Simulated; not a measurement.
The numbers below are computed, except where a source is named.
Species: Ts I. Configuration: [Rn] 5f14 6d10 7s2 7p5 (a chosen configuration; the ground configuration is not known).

Level of theory: Dirac Kohn-Sham, OLYP, spin-unpolarised, spherical densities, finite nucleus; open shells fill j = l - 1/2 first; Fermi nuclear charge, rms radius 6.13 fm (estimated from 0.836 A^(1/3) + 0.57 fm) (a radial shooting solver on a logarithmic mesh with Libxc functionals).

Energy parts (eV):
total: -1456927.76
kinetic: 2198873.54
electron-nucleus: -4144212.59
Hartree: 509794.01
exchange-correlation: -21382.73

Orbitals (lengths in bohr, moments of r in powers of bohr; r(max) is where P^2 peaks):
| orbital | occ. | eigenvalue (eV) | r(max) | <r^4> | small-component weight |
|---|---|---|---|---|---|
| 1s1/2 | 2 | -216176.2 | 0.004636 | 4.668e-08 | 2.31e-01 |
| 2s1/2 | 2 | -44950.13 | 0.03164 | 5.388e-06 | 5.77e-02 |
| 2p1/2 | 2 | -44041.03 | 0.01978 | 2.685e-06 | 5.89e-02 |
| 2p3/2 | 4 | -30019.86 | 0.03280 | 9.588e-06 | 4.27e-02 |
| 3s1/2 | 2 | -12183.33 | 0.09199 | 0.0001971 | 2.03e-02 |
| 3p1/2 | 2 | -11690.09 | 0.08294 | 0.0001551 | 2.06e-02 |
| 3p3/2 | 4 | -8272.128 | 0.1080 | 0.0003865 | 1.57e-02 |
| 3d3/2 | 4 | -7452.488 | 0.08124 | 0.0002298 | 1.56e-02 |
| 3d5/2 | 6 | -6904.219 | 0.08718 | 0.0002863 | 1.47e-02 |
| 4s1/2 | 2 | -3568.631 | 0.2042 | 0.003681 | 8.03e-03 |
| 4p1/2 | 2 | -3315.608 | 0.1978 | 0.003472 | 8.00e-03 |
| 4p3/2 | 4 | -2326.531 | 0.2432 | 0.007547 | 6.14e-03 |
| 4d3/2 | 4 | -1923.411 | 0.2291 | 0.007016 | 5.90e-03 |
| 4d5/2 | 6 | -1772.145 | 0.2404 | 0.008378 | 5.54e-03 |
| 4f5/2 | 6 | -1244.726 | 0.1950 | 0.006595 | 5.18e-03 |
| 4f7/2 | 8 | -1199.527 | 0.1998 | 0.007158 | 5.03e-03 |
| 5s1/2 | 2 | -975.6868 | 0.4045 | 0.05147 | 3.13e-03 |
| 5p1/2 | 2 | -858.0072 | 0.4058 | 0.05475 | 3.04e-03 |
| 5p3/2 | 4 | -564.9189 | 0.4894 | 0.1165 | 2.27e-03 |
| 5d3/2 | 4 | -391.1016 | 0.5019 | 0.1470 | 2.02e-03 |
| 5d5/2 | 6 | -351.0614 | 0.5243 | 0.1763 | 1.87e-03 |
| 6s1/2 | 2 | -203.0390 | 0.7860 | 0.7911 | 1.01e-03 |
| 6p1/2 | 2 | -157.3310 | 0.8159 | 0.9882 | 9.16e-04 |
| 5f5/2 | 6 | -142.7521 | 0.5510 | 0.3127 | 1.45e-03 |
| 5f7/2 | 8 | -133.5621 | 0.5626 | 0.3433 | 1.39e-03 |
| 6p3/2 | 4 | -88.6947 | 1.002 | 2.414 | 6.09e-04 |
| 6d3/2 | 4 | -33.7294 | 1.147 | 5.793 | 4.14e-04 |
| 6d5/2 | 6 | -27.4438 | 1.212 | 7.632 | 3.64e-04 |
| 7s1/2 | 2 | -23.5173 | 1.684 | 23.13 | 2.05e-04 |
| 7p1/2 | 2 | -12.0553 | 1.888 | 47.36 | 1.47e-04 |
| 7p3/2 | 3 | -4.2777 | 2.567 | 246.3 | 6.61e-05 |

The highest occupied level is 7p3/2 at -4.278 eV. The density falls to 0.001 e/bohr^3 at r = 4.86 bohr.

Time and hardware: the calculation behind this took 0.22 s on one thread of Arm Neoverse V2. The host was shared with other jobs.
